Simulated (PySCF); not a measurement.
PySCF input (MN15/def2-TZVPD):

```python
from pyscf import gto, scf, dft

mol = gto.M(
    atom='''
    C    -0.57953066   -0.00171288   -0.00616437
    C     0.67202206    0.00198625    0.00714819
    H     1.75324261    0.00518195    0.01864896
    H    -1.15674222    0.93590400   -0.02445489
    H    -1.15144876   -0.94272618   -0.00009696
    ''',
    basis='def2-tzvpd',
    charge=1,
    spin=0,
    verbose=4,
)

mf = dft.RKS(mol, xc='mn15').density_fit(auxbasis='def2-universal-jkfit')
mf.grids.level = 4
mf.conv_tol = 1e-9
mf.max_cycle = 100
mf.max_memory = 1500
mf.kernel()
if not mf.converged:
    mf = mf.newton()
    mf.kernel(mf.make_rdm1())
mf.analyze()
```

Output:

```
PySCF version 2.14.0

[INPUT] verbose = 4
[INPUT] num. atoms = 5
[INPUT] num. electrons = 14
[INPUT] charge = 1
[INPUT] spin (= nelec alpha-beta = 2S) = 0
[INPUT] symmetry False subgroup None
[INPUT] Mole.unit = angstrom
[INPUT] Symbol           X                Y                Z      unit          X                Y                Z       unit  Magmom
[INPUT]  1 C     -0.579530660000  -0.001712880000  -0.006164370000 AA   -1.095154228188  -0.003236874084  -0.011648971030 Bohr   0.0
[INPUT]  2 C      0.672022060000   0.001986250000   0.007148190000 AA    1.269937643066   0.003753468515   0.013508121386 Bohr   0.0
[INPUT]  3 H      1.753242610000   0.005181950000   0.018648960000 AA    3.313148362818   0.009792466291   0.035241426908 Bohr   0.0
[INPUT]  4 H     -1.156742220000   0.935904000000  -0.024454890000 AA   -2.185925992521   1.768602238885  -0.046213044506 Bohr   0.0
[INPUT]  5 H     -1.151448760000  -0.942726180000  -0.000096960000 AA   -2.175922802870  -1.781494290657  -0.000183227845 Bohr   0.0

nuclear repulsion = 29.0045145598085
number of shells = 41
number of NR pGTOs = 137
number of NR cGTOs = 101
basis = def2-tzvpd
ecp = {}

******** <class 'pyscf.df.df_jk.DFRKS'> ********
method = DFRKS
initial guess = minao
damping factor = 0
level_shift factor = 0
DIIS = <class 'pyscf.scf.diis.CDIIS'>
diis_start_cycle = 1
diis_space = 8
diis_damp = 0
SCF conv_tol = 1e-09
SCF conv_tol_grad = None
SCF max_cycles = 100
direct_scf = False
XC library pyscf.dft.libxc version 7.1.2
    S. Lehtola, C. Steigemann, M. J. T. Oliveira, and M. A. L. Marques,  SoftwareX 7, 1–5 (2018)
XC functionals = mn15
    H. S. Yu, X. He, S. L. Li, and D. G. Truhlar,  Chem. Sci. 7, 5032–5051 (2016)
    H. S. Yu, X. He, S. L. Li, and D. G. Truhlar,  Chem. Sci. 7, 5032–5051 (2016)
radial grids:
    Treutler-Ahlrichs [JCP 102, 346 (1995); DOI:10.1063/1.469408] (M4) radial grids

becke partition: Becke, JCP 88, 2547 (1988); DOI:10.1063/1.454033
pruning grids: <function nwchem_prune>
grids dens level: 4
symmetrized grids: False
atomic radii adjust function: <function treutler_atomic_radii_adjust>
small_rho_cutoff = 0
Set gradient conv threshold to 3.16228e-05
Initial guess from minao.
tot grids = 104344
******** <class 'pyscf.df.df.DF'> ********
auxbasis = def2-universal-jkfit
init E= -77.940559096601
  HOMO = -0.330108152825233  LUMO = -0.154084154328316  gap/eV = 4.78986
cycle= 1 E= -77.4739595757214  delta_E= 0.467  |g|= 0.326  |ddm|= 2.39
  HOMO = -0.690482051035055  LUMO = -0.446951037479671  gap/eV = 6.62682
cycle= 2 E= -77.4553922407344  delta_E= 0.0186  |g|= 0.457  |ddm|= 0.797
  HOMO = -0.658997436415603  LUMO = -0.393475126066598  gap/eV = 7.22523
cycle= 3 E= -77.5066398841152  delta_E= -0.0512  |g|= 0.0566  |ddm|= 0.341
  HOMO = -0.647027754203709  LUMO = -0.381084774532589  gap/eV = 7.23668
cycle= 4 E= -77.5074267181233  delta_E= -0.000787  |g|= 0.0154  |ddm|= 0.147
  HOMO = -0.650223145929218  LUMO = -0.382195596394215  gap/eV = 7.29340
cycle= 5 E= -77.5074866121446  delta_E= -5.99e-05  |g|= 0.00426  |ddm|= 0.0304
  HOMO = -0.648938042573391  LUMO = -0.38108497136253  gap/eV = 7.28865
cycle= 6 E= -77.5074927655415  delta_E= -6.15e-06  |g|= 0.000782  |ddm|= 0.0096
  HOMO = -0.649061399949829  LUMO = -0.38114583229272  gap/eV = 7.29035
cycle= 7 E= -77.5074930670753  delta_E= -3.02e-07  |g|= 0.000158  |ddm|= 0.00172
  HOMO = -0.649064643547408  LUMO = -0.381123897021684  gap/eV = 7.29104
cycle= 8 E= -77.5074930848111  delta_E= -1.77e-08  |g|= 1.19e-05  |ddm|= 0.00063
  HOMO = -0.649066739607111  LUMO = -0.381124732362203  gap/eV = 7.29107
cycle= 9 E= -77.5074930848591  delta_E= -4.8e-11  |g|= 5.28e-07  |ddm|= 6.42e-05
  HOMO = -0.649066831731307  LUMO = -0.381124872503566  gap/eV = 7.29107
Extra cycle  E= -77.5074930848592  delta_E= -1.42e-13  |g|= 5.54e-07  |ddm|= 4.03e-06
converged SCF energy = -77.5074930848592
**** SCF Summaries ****
Total Energy =                         -77.507493084859235
Nuclear Repulsion Energy =              29.004514559808499
One-electron Energy =                 -156.057051079830956
Two-electron Energy =                   49.545043435163223
Two-electron Coulomb Energy =           60.990821544622158
DFT Exchange-Correlation Energy =      -11.445778109458931
HOMO-LUMO gap [eV] =                     7.291072083501168
**** MO energy ****
MO #1   energy= -10.4424348806601  occ= 2
MO #2   energy= -10.3577750031975  occ= 2
MO #3   energy= -1.14166984770305  occ= 2
MO #4   energy= -0.924018983534179 occ= 2
MO #5   energy= -0.816207815290507 occ= 2
MO #6   energy= -0.784012710805055 occ= 2
MO #7   energy= -0.649066831731307 occ= 2
MO #8   energy= -0.381124872503566 occ= 0
MO #9   energy= -0.247253456150023 occ= 0
MO #10  energy= -0.129041860107696 occ= 0
MO #11  energy= -0.112190322723703 occ= 0
MO #12  energy= -0.062597629756362 occ= 0
MO #13  energy= -0.0595693346198089 occ= 0
MO #14  energy= -0.0383013054354401 occ= 0
MO #15  energy= -0.00744556956028649 occ= 0
MO #16  energy= 0.00507124156121068 occ= 0
MO #17  energy= 0.0223207372170939 occ= 0
MO #18  energy= 0.0294430590405733 occ= 0
MO #19  energy= 0.0626803411412355 occ= 0
MO #20  energy= 0.0727645567742193 occ= 0
MO #21  energy= 0.0791040593014793 occ= 0
MO #22  energy= 0.106224922380467  occ= 0
MO #23  energy= 0.120198198685407  occ= 0
MO #24  energy= 0.13348171805863   occ= 0
MO #25  energy= 0.136485089982838  occ= 0
MO #26  energy= 0.138612035601717  occ= 0
MO #27  energy= 0.149361227219516  occ= 0
MO #28  energy= 0.182693300692428  occ= 0
MO #29  energy= 0.229987390461881  occ= 0
MO #30  energy= 0.234999668143365  occ= 0
MO #31  energy= 0.245673237953625  occ= 0
MO #32  energy= 0.270263648082505  occ= 0
MO #33  energy= 0.273495910068722  occ= 0
MO #34  energy= 0.285523761469963  occ= 0
MO #35  energy= 0.297228759888939  occ= 0
MO #36  energy= 0.331405688692971  occ= 0
MO #37  energy= 0.372257494889293  occ= 0
MO #38  energy= 0.400945145968806  occ= 0
MO #39  energy= 0.413886547635476  occ= 0
MO #40  energy= 0.448390839030609  occ= 0
MO #41  energy= 0.468662642105503  occ= 0
MO #42  energy= 0.511185400071303  occ= 0
MO #43  energy= 0.525172401904234  occ= 0
MO #44  energy= 0.543112738417081  occ= 0
MO #45  energy= 0.549181562266829  occ= 0
MO #46  energy= 0.606181673459243  occ= 0
MO #47  energy= 0.638096765999852  occ= 0
MO #48  energy= 0.64075154840341   occ= 0
MO #49  energy= 0.739702964376502  occ= 0
MO #50  energy= 0.825315208096632  occ= 0
MO #51  energy= 0.840288909142216  occ= 0
MO #52  energy= 0.884329943750075  occ= 0
MO #53  energy= 0.907706724820756  occ= 0
MO #54  energy= 0.986029790039758  occ= 0
MO #55  energy= 1.18898795532422   occ= 0
MO #56  energy= 1.2698119267274    occ= 0
MO #57  energy= 1.36181816107746   occ= 0
MO #58  energy= 1.48347945764033   occ= 0
MO #59  energy= 1.5018944557744    occ= 0
MO #60  energy= 1.54222878690936   occ= 0
MO #61  energy= 1.54314043913384   occ= 0
MO #62  energy= 1.61976272565653   occ= 0
MO #63  energy= 1.62738384068194   occ= 0
MO #64  energy= 1.66404943419553   occ= 0
MO #65  energy= 1.68583592484352   occ= 0
MO #66  energy= 1.72993864116978   occ= 0
MO #67  energy= 1.87958557233218   occ= 0
MO #68  energy= 1.99018796731679   occ= 0
MO #69  energy= 2.04694807080416   occ= 0
MO #70  energy= 2.11464230560245   occ= 0
MO #71  energy= 2.24185525165046   occ= 0
MO #72  energy= 2.26685758952301   occ= 0
MO #73  energy= 2.31296818131948   occ= 0
MO #74  energy= 2.36854073435109   occ= 0
MO #75  energy= 2.38497017911988   occ= 0
MO #76  energy= 2.41027269549284   occ= 0
MO #77  energy= 2.44131258988343   occ= 0
MO #78  energy= 2.46155430468675   occ= 0
MO #79  energy= 2.61031166484727   occ= 0
MO #80  energy= 2.64309680479391   occ= 0
MO #81  energy= 2.68164297889461   occ= 0
MO #82  energy= 2.69600190516276   occ= 0
MO #83  energy= 2.72415838087928   occ= 0
MO #84  energy= 2.76993315849424   occ= 0
MO #85  energy= 2.82887125690726   occ= 0
MO #86  energy= 2.86977786465859   occ= 0
MO #87  energy= 2.89790758531592   occ= 0
MO #88  energy= 2.92082072099813   occ= 0
MO #89  energy= 3.24928810687869   occ= 0
MO #90  energy= 3.27776483733428   occ= 0
MO #91  energy= 3.36693953897791   occ= 0
MO #92  energy= 3.38411441663613   occ= 0
MO #93  energy= 3.56092483451588   occ= 0
MO #94  energy= 3.78225294363989   occ= 0
MO #95  energy= 4.15005831707376   occ= 0
MO #96  energy= 4.17020498219296   occ= 0
MO #97  energy= 4.20976107703726   occ= 0
MO #98  energy= 4.31108923788618   occ= 0
MO #99  energy= 4.77323579714696   occ= 0
MO #100 energy= 21.1165556880097   occ= 0
MO #101 energy= 21.5795496047159   occ= 0
 ** Mulliken pop on meta-lowdin orthogonal AOs  **
 ** Mulliken pop  **
pop of  0 C 1s            1.99974
pop of  0 C 2s            0.99380
pop of  0 C 3s            0.00519
pop of  0 C 4s            0.00188
pop of  0 C 5s            0.00052
pop of  0 C 6s            0.00011
pop of  0 C 2px           1.09113
pop of  0 C 2py           1.14213
pop of  0 C 2pz           0.88695
pop of  0 C 3px           0.00776
pop of  0 C 3py           0.00489
pop of  0 C 3pz           0.00098
pop of  0 C 4px           0.00227
pop of  0 C 4py           0.00098
pop of  0 C 4pz           0.00001
pop of  0 C 3dxy          0.00026
pop of  0 C 3dyz          0.00000
pop of  0 C 3dz^2         0.00304
pop of  0 C 3dxz          0.00154
pop of  0 C 3dx2-y2       0.00362
pop of  0 C 4dxy          0.00008
pop of  0 C 4dyz          0.00000
pop of  0 C 4dz^2         0.00020
pop of  0 C 4dxz          0.00031
pop of  0 C 4dx2-y2       0.00026
pop of  0 C 5dxy          0.00005
pop of  0 C 5dyz          0.00000
pop of  0 C 5dz^2         0.00034
pop of  0 C 5dxz          0.00013
pop of  0 C 5dx2-y2       0.00055
pop of  0 C 4f-3          0.00024
pop of  0 C 4f-2          0.00000
pop of  0 C 4f-1          0.00092
pop of  0 C 4f+0          0.00037
pop of  0 C 4f+1          0.00066
pop of  0 C 4f+2          0.00003
pop of  0 C 4f+3          0.00129
pop of  1 C 1s            1.99976
pop of  1 C 2s            1.08990
pop of  1 C 3s            0.00686
pop of  1 C 4s            0.00124
pop of  1 C 5s            0.00058
pop of  1 C 6s            0.00016
pop of  1 C 2px           1.19972
pop of  1 C 2py           0.24341
pop of  1 C 2pz           1.10459
pop of  1 C 3px           0.00727
pop of  1 C 3py           0.00499
pop of  1 C 3pz           0.00169
pop of  1 C 4px           0.00182
pop of  1 C 4py           0.00005
pop of  1 C 4pz           0.00000
pop of  1 C 3dxy          0.00008
pop of  1 C 3dyz          0.00000
pop of  1 C 3dz^2         0.00155
pop of  1 C 3dxz          0.00111
pop of  1 C 3dx2-y2       0.00242
pop of  1 C 4dxy          0.00055
pop of  1 C 4dyz          0.00000
pop of  1 C 4dz^2         0.00013
pop of  1 C 4dxz          0.00026
pop of  1 C 4dx2-y2       0.00026
pop of  1 C 5dxy          0.00032
pop of  1 C 5dyz          0.00000
pop of  1 C 5dz^2         0.00033
pop of  1 C 5dxz          0.00009
pop of  1 C 5dx2-y2       0.00063
pop of  1 C 4f-3          0.00001
pop of  1 C 4f-2          0.00000
pop of  1 C 4f-1          0.00002
pop of  1 C 4f+0          0.00037
pop of  1 C 4f+1          0.00173
pop of  1 C 4f+2          0.00028
pop of  1 C 4f+3          0.00222
pop of  2 H 1s            0.71188
pop of  2 H 2s            0.01085
pop of  2 H 3s            0.00644
pop of  2 H 2px           0.00156
pop of  2 H 2py           0.00025
pop of  2 H 2pz           0.00005
pop of  2 H 3px           0.00122
pop of  2 H 3py           0.00070
pop of  2 H 3pz           0.00047
pop of  3 H 1s            0.70212
pop of  3 H 2s            0.00796
pop of  3 H 3s            0.00461
pop of  3 H 2px           0.00154
pop of  3 H 2py           0.00104
pop of  3 H 2pz           0.00000
pop of  3 H 3px           0.00140
pop of  3 H 3py           0.00093
pop of  3 H 3pz           0.00035
pop of  4 H 1s            0.70212
pop of  4 H 2s            0.00796
pop of  4 H 3s            0.00461
pop of  4 H 2px           0.00153
pop of  4 H 2py           0.00105
pop of  4 H 2pz           0.00000
pop of  4 H 3px           0.00141
pop of  4 H 3py           0.00092
pop of  4 H 3pz           0.00035
 ** Mulliken atomic charges  **
charge of    0C =     -0.15223
charge of    1C =      0.32557
charge of    2H =      0.26657
charge of    3H =      0.28004
charge of    4H =      0.28004

WARN: System has nonzero charge 1; the dipole moment is origin-dependent.
Location of origin: [0. 0. 0.]

Dipole moment(X, Y, Z, Debye):  0.55711,  0.00165,  0.00593
```

It need not be the lowest isomer of its formula.
